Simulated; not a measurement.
Coherent X-ray form factor from a spherical all-electron density. Calculated with a radial shooting solver on a logarithmic mesh with Libxc functionals: Dirac Kohn-Sham, PBEsol, spin-unpolarised, spherical densities, finite nucleus; Fermi nuclear charge, rms radius of each element as measured or else 0.836 A^(1/3) + 0.57 fm.

sin(theta)/lambda (1/angstrom)  f0 (electrons)
0.05                                    89.202
0.1                                     85.127
0.15                                    80.560
0.2                                     76.097
0.25                                    71.829
0.3                                     67.825
0.4                                     60.766
0.5                                     54.829
0.6                                     49.708
0.8                                     41.327
1                                       34.934
1.25                                    28.769
1.5                                     23.907
2                                       17.445

The species is in the configuration that NIST lists as its ground one. Which atom or ion scatters so?

Answer. Neutral protactinium, [Rn] 5f2 6d1 7s2. Extrapolating in s^2 from the first two rows gives f0(0) = 90.6, near the electron count 91; among species with that count, the fall with angle is slower the higher Z, and the table is that of Z = 91; from so few rows the species is fixed only to a neighbour or two.

Cost: the calculation behind this took 5.4 s of wall time on one thread (processor not recorded).
